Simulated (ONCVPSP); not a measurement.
**Before and after: ONCV potential for radon (Rn)**

Rn, optimised norm-conserving Vanderbilt (ONCV), made with ONCVPSP 4.0.1 (PBE, scalar-relativistic). Core [Xe] 4f14 5d10, reference 6s2 6p6. Waves: 6s: rc 1.75 bohr, ncon 3, nbas 7, qcut 3 1/bohr, 2 projectors, debl 1 Ha; 6p: rc 1.75 bohr, ncon 4, nbas 7, qcut 3.9 1/bohr, local. Local part: the p channel. Core correction: Teter function, fcfact 1.75, rcfact 1.6.

Change: core correction Teter function, fcfact 7.4, rcfact 1.6.

Cutoffs: the cutoffs (Ha) at which the residual kinetic energy of the hardest occupied pseudo-wave falls to 1 and 0.1 mHa per electron; they do not see the model core or the augmentation charge, which bear on the density cutoff. Errors are all-electron minus pseudo energies relative to the spin-unpolarised reference configuration.

**Question.** What does the change do?

**Answer.** The potential gets neither clearly harder nor softer (42 Ha and 75 Ha → 42 Ha and 75 Ha); of the 4 tests that both files solve, the error grows in 4 and shrinks in 0 by more than 15 % and 0.3 meV (median size 53.2 → 146.0 meV); neither file shows a bound ghost. A model core, the more so a compact one, raises the density cutoff, which this test does not measure.

| quantity | base | changed |
| --- | --- | --- |
| cutoff, loose | 42 Ha | 42 Ha |
| cutoff, tight | 75 Ha | 75 Ha |
| bound ghosts | none | none |
| GHOST(+) flags under 300 eV | none | none |
| error for 6s2 6p5, meV [ΔE 11.75 eV] | -19 | -50 |
| error for 6s2 6p4, meV [ΔE 32.13 eV] | -88 | -242 |
| error for 6s2 6p3, meV [ΔE 61.84 eV] | -247 | -648 |
| error for 6s2 6p5.5, meV [ΔE 4.85 eV] | -5.0 | -12 |
| s: phases at 1.77 bohr within 0.05 rad from the reference energy up to (Ha; the scan ends near 5) | 3.9 | 3.9 |
| p: phases at 1.77 bohr within 0.05 rad from the reference energy up to (Ha; the scan ends near 5) | 1.8 | 1.8 |
| rms error of d²Exc/dni dnj with the model core, mHa | 1.16 | 5.45 |

Run times: of two timed runs behind this, the shorter took 3.1 s of wall time and the longer 3.2 s, on one thread (processor not recorded).
